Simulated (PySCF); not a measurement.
H5B3N3, charge +1, singlet, geometry from GFN2-xTB (a state made from the parent by changing its charge); PBE0/6-31G, IEF-PCM(dimethylsulfoxide) in PySCF.

The PySCF input:
```python
from pyscf import gto, scf, dft, solvent

mol = gto.M(
    atom='''
B    -0.41023701    1.19426568   -0.10149957
N    -1.44459848    0.37702435    0.10344525
B    -0.97117484   -1.01227288    0.22191269
N     0.41833618   -1.21784367    0.10350344
B     1.39705654   -0.22753701   -0.11654235
N     0.91679554    1.15949459   -0.23403262
H    -2.43314130    0.56327865    0.18286967
H    -1.74987668   -1.85479490    0.40356121
H     0.74637276   -2.17281071    0.18466524
H     2.53627542   -0.43453785   -0.20899286
H     1.58841365    1.89585892   -0.39186958
''',
    basis='6-31g',
    charge=1,
    verbose=4,
)

mf = dft.RKS(mol)
mf.xc = 'pbe0'
mf = mf.PCM()
mf.with_solvent.method = 'IEF-PCM'
mf.with_solvent.eps = 46.826
mf.with_solvent.lebedev_order = 11
mf.kernel()
mf.analyze()
```

### Question
Write the output that PySCF gives for this input, abridged.

### Answer

```
PySCF version 2.14.0

[INPUT] verbose = 4
[INPUT] num. atoms = 11
[INPUT] num. electrons = 40
[INPUT] charge = 1
[INPUT] spin (= nelec alpha-beta = 2S) = 0
[INPUT] symmetry False subgroup None
[INPUT] Mole.unit = angstrom
[INPUT] Symbol           X                Y                Z      unit          X                Y                Z       unit  Magmom
[INPUT]  1 B     -0.410237010000   1.194265680000  -0.101499570000 AA   -0.775235595060   2.256835055167  -0.191806389061 Bohr   0.0
[INPUT]  2 N     -1.444598480000   0.377024350000   0.103445250000 AA   -2.729895487163   0.712472763792   0.195483191387 Bohr   0.0
[INPUT]  3 B     -0.971174840000  -1.012272880000   0.221912690000 AA   -1.835254466668  -1.912918506525   0.419354207666 Bohr   0.0
[INPUT]  4 N      0.418336180000  -1.217843670000   0.103503440000 AA    0.790540808197  -2.301390998835   0.195593154550 Bohr   0.0
[INPUT]  5 B      1.397056540000  -0.227537010000  -0.116542350000 AA    2.640054241132  -0.429982632102  -0.220233123413 Bohr   0.0
[INPUT]  6 N      0.916795540000   1.159494590000  -0.234032620000 AA    1.732492482823   2.191127218015  -0.442257556014 Bohr   0.0
[INPUT]  7 H     -2.433141300000   0.563278650000   0.182869670000 AA   -4.597970679368   1.064442380315   0.345573592790 Bohr   0.0
[INPUT]  8 H     -1.749876680000  -1.854794900000   0.403561210000 AA   -3.306787676963  -3.505054378240   0.762620161398 Bohr   0.0
[INPUT]  9 H      0.746372760000  -2.172810710000   0.184665240000 AA    1.410440103236  -4.106017162422   0.348966728327 Bohr   0.0
[INPUT] 10 H      2.536275420000  -0.434537850000  -0.208992860000 AA    4.792865920266  -0.821157527257  -0.394939267390 Bohr   0.0
[INPUT] 11 H      1.588413650000   1.895858920000  -0.391869580000 AA    3.001666771021   3.582654129614  -0.740526182748 Bohr   0.0

nuclear repulsion = 192.004822966077
number of shells = 40
number of NR pGTOs = 152
number of NR cGTOs = 64
basis = 6-31g
ecp = {}

******** <class 'pyscf.solvent._attach_solvent.PCMRKS'> ********
method = PCMRKS
initial guess = minao
damping factor = 0
level_shift factor = 0
DIIS = <class 'pyscf.scf.diis.CDIIS'>
diis_start_cycle = 1
diis_space = 8
diis_damp = 0
SCF conv_tol = 1e-09
SCF conv_tol_grad = None
SCF max_cycles = 50
direct_scf = True
direct_scf_tol = 1e-13
XC library pyscf.dft.libxc version 7.1.2
    S. Lehtola, C. Steigemann, M. J. T. Oliveira, and M. A. L. Marques,  SoftwareX 7, 1–5 (2018)
XC functionals = pbe0
    C. Adamo and V. Barone,  J. Chem. Phys. 110, 6158 (1999)
    M. Ernzerhof and G. E. Scuseria,  J. Chem. Phys. 110, 5029 (1999)
radial grids:
    Treutler-Ahlrichs [JCP 102, 346 (1995); DOI:10.1063/1.469408] (M4) radial grids

becke partition: Becke, JCP 88, 2547 (1988); DOI:10.1063/1.454033
pruning grids: <function nwchem_prune>
grids dens level: 3
symmetrized grids: False
atomic radii adjust function: <function treutler_atomic_radii_adjust>
small_rho_cutoff = 0
******** <class 'pyscf.solvent.pcm.PCM'> (In testing) ********

WARN: PCM is an experimental feature. It is still in testing.
Features and APIs may be changed in the future.

lebedev_order = 11 (50 grids per sphere)
eps = 46.826
frozen = False
Set gradient conv threshold to 3.16228e-05
Initial guess from minao.
tot grids = 132888
PCM E_diel = -0.000382837624187785
Solvent Energy = -0.000382837624187785
init E= -242.647254039344
  HOMO = -0.346289156335756  LUMO = -0.10361487710702  gap/eV = 6.60350
PCM E_diel = -0.0954060108393772
Solvent Energy = -0.0954060108393772
cycle= 1 E= -241.422067444654  delta_E= 1.23  |g|= 0.419  |ddm|= 3.33
  HOMO = -0.308502060800409  LUMO = -0.139296395548  gap/eV = 4.60432
PCM E_diel = -0.0901004686547852
Solvent Energy = -0.0901004686547852
cycle= 2 E= -241.403865266495  delta_E= 0.0182  |g|= 0.518  |ddm|= 0.684
  HOMO = -0.361339310851682  LUMO = -0.122240536790507  gap/eV = 6.50621
PCM E_diel = -0.0911179303103455
Solvent Energy = -0.0911179303103455
cycle= 3 E= -241.46554533581  delta_E= -0.0617  |g|= 0.0355  |ddm|= 0.384
  HOMO = -0.355357855148359  LUMO = -0.115153963836148  gap/eV = 6.53628
PCM E_diel = -0.0914300133447881
Solvent Energy = -0.0914300133447881
cycle= 4 E= -241.465804249941  delta_E= -0.000259  |g|= 0.0113  |ddm|= 0.0362
  HOMO = -0.356014632476117  LUMO = -0.117165821290926  gap/eV = 6.49941
PCM E_diel = -0.0913164520094822
Solvent Energy = -0.0913164520094822
cycle= 5 E= -241.465844573797  delta_E= -4.03e-05  |g|= 0.00246  |ddm|= 0.0138
  HOMO = -0.355839617169832  LUMO = -0.117292881482078  gap/eV = 6.49119
PCM E_diel = -0.0913077351638474
Solvent Energy = -0.0913077351638474
cycle= 6 E= -241.465845607346  delta_E= -1.03e-06  |g|= 0.00131  |ddm|= 0.00249
  HOMO = -0.355963047039021  LUMO = -0.117196964079573  gap/eV = 6.49716
PCM E_diel = -0.0913150277500269
Solvent Energy = -0.0913150277500269
cycle= 7 E= -241.465846001785  delta_E= -3.94e-07  |g|= 0.000107  |ddm|= 0.00102
  HOMO = -0.355947913354151  LUMO = -0.117186111494168  gap/eV = 6.49704
PCM E_diel = -0.091314872833689
Solvent Energy = -0.091314872833689
cycle= 8 E= -241.465846005326  delta_E= -3.54e-09  |g|= 2.32e-05  |ddm|= 0.000143
  HOMO = -0.355953698189872  LUMO = -0.117190129866089  gap/eV = 6.49709
PCM E_diel = -0.0913151240530681
Solvent Energy = -0.0913151240530681
cycle= 9 E= -241.465846005538  delta_E= -2.13e-10  |g|= 2.55e-06  |ddm|= 3.42e-05
  HOMO = -0.355953436585501  LUMO = -0.117189643953648  gap/eV = 6.49709
PCM E_diel = -0.0913151134587051
Solvent Energy = -0.0913151134587051
Extra cycle  E= -241.465846005542  delta_E= -3.18e-12  |g|= 1.88e-06  |ddm|= 5.15e-06
converged SCF energy = -241.465846005542
**** SCF Summaries ****
Total Energy =                        -241.465846005541636
Nuclear Repulsion Energy =             192.004822966077057
One-electron Energy =                 -696.834311471722685
Two-electron Energy =                  263.454957613562669
Two-electron Coulomb Energy =          297.861252103451136
DFT Exchange-Correlation Energy =      -34.406294489888445
HOMO-LUMO gap [eV] =                     6.497093728904605
**** MO energy ****
MO #1   energy= -14.4621753484664  occ= 2
MO #2   energy= -14.4620954876715  occ= 2
MO #3   energy= -14.4253670539368  occ= 2
MO #4   energy= -6.94453546363024  occ= 2
MO #5   energy= -6.8480669826154   occ= 2
MO #6   energy= -6.84803172027548  occ= 2
MO #7   energy= -1.00966770642746  occ= 2
MO #8   energy= -0.961832465640793 occ= 2
MO #9   energy= -0.925147216851602 occ= 2
MO #10  energy= -0.659465321383534 occ= 2
MO #11  energy= -0.610316463496857 occ= 2
MO #12  energy= -0.601142086257747 occ= 2
MO #13  energy= -0.586289795433738 occ= 2
MO #14  energy= -0.509908126557642 occ= 2
MO #15  energy= -0.505793620176884 occ= 2
MO #16  energy= -0.462683998068486 occ= 2
MO #17  energy= -0.423606703854981 occ= 2
MO #18  energy= -0.393483310303968 occ= 2
MO #19  energy= -0.363765898576504 occ= 2
MO #20  energy= -0.355953436585501 occ= 2
MO #21  energy= -0.117189643953648 occ= 0
MO #22  energy= -0.0281813818649541 occ= 0
MO #23  energy= -0.0138487031793348 occ= 0
MO #24  energy= 0.0678632572215805 occ= 0
MO #25  energy= 0.0835317553118577 occ= 0
MO #26  energy= 0.119347233164984  occ= 0
MO #27  energy= 0.121811069037798  occ= 0
MO #28  energy= 0.159570600366357  occ= 0
 ** Mulliken pop on meta-lowdin orthogonal AOs  **
 ** Mulliken pop  **
 ** Mulliken atomic charges  **
charge of    0B =      0.53276
charge of    1N =     -0.28249
charge of    2B =      0.13174
charge of    3N =     -0.27658
charge of    4B =      0.13202
charge of    5N =     -0.28270
charge of    6H =      0.32386
charge of    7H =      0.05309
charge of    8H =      0.29151
charge of    9H =      0.05317
charge of   10H =      0.32362

WARN: System has nonzero charge 1; the dipole moment is origin-dependent.
Location of origin: [0. 0. 0.]

Dipole moment(X, Y, Z, Debye): -1.12829,  3.28447, -0.28340
```
